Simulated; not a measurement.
H3Al2O, SMILES `[OH][Al-][AlH2]` (lower singlet) (charge -1, multiplicity 1). This singlet lies 0.32 eV below the relaxed triplet at the level frozen-core SC-NEVPT2@CASSCF(2e,2o)/aug-cc-pVTZ.

Cartesian coordinates (Å):
SMILES: [OH][Al-][AlH2]
```xyz
6

O      2.4865    -0.1736    -0.3304
Al     0.8699    -0.7102    -0.7594
Al    -1.3032     0.2666     0.3493
H      2.5060     0.5066     0.3443
H     -2.3358     0.9749    -0.7234
H     -2.2233    -0.8643     1.1195
```
Charge -1, spin multiplicity 1.

The restricted HF start is unstable towards unrestricted orbitals.

Q: Give the natural occupations of the active orbitals, the CASSCF energy and the corrected energy for frozen-core SC-NEVPT2@CASSCF(2e,2o)/aug-cc-pVTZ // PBE0-D3(BJ)/def2-TZVPD.

A: 
| Item | Result |
|---|---|
| natural occupations | 1.79, 0.21 |
| CASSCF energy | -560.5363 Ha |
| corrected energy | -560.9455 Ha |
